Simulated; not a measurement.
Correlation energies from several functionals, in hartree. Species: Po4+ [Hg]; Ra2+ [Rn]; Pd10+ [Kr]; Se+ [Ar] 3d10 4s2 4p3. All-electron calculation, non-relativistic Kohn-Sham, PBE, spin-polarised, spherical densities, point nucleus. Program: a radial shooting solver on a logarithmic mesh with Libxc functionals. Every spin shell is full or empty, so the densities are truly spherical. Functionals are evaluated on that one density, not self-consistently.

functional     Po4+     Ra2+    Pd10+      Se+
PW92        -8.5828  -9.1254  -3.7064  -2.9851
VWN5        -8.6174  -9.1615  -3.7226  -2.9995
PZ          -8.5912  -9.1364  -3.7067  -2.9793
Wigner      -4.3599  -4.6659  -1.9605  -1.6819
PBE         -5.0423  -5.3955  -1.9370  -1.5860
PBEsol      -5.6392  -6.0316  -2.2137  -1.8161
LYP         -4.4368  -4.7184  -1.8923  -1.5824
AM05        -8.0977  -8.6126  -3.4394  -2.7579
TPSS        -5.0408  -5.3931  -1.9405  -1.5890
SCAN        -5.0656  -5.4160  -1.9274  -1.5934
r2SCAN      -5.0816  -5.4371  -1.9450  -1.6055
Tao-Mo      -4.9347  -5.2781  -1.8622  -1.5143

Time and hardware: 4 timed runs behind this needed 0.13 to 0.21 s of wall time each, on one thread (processor not recorded).
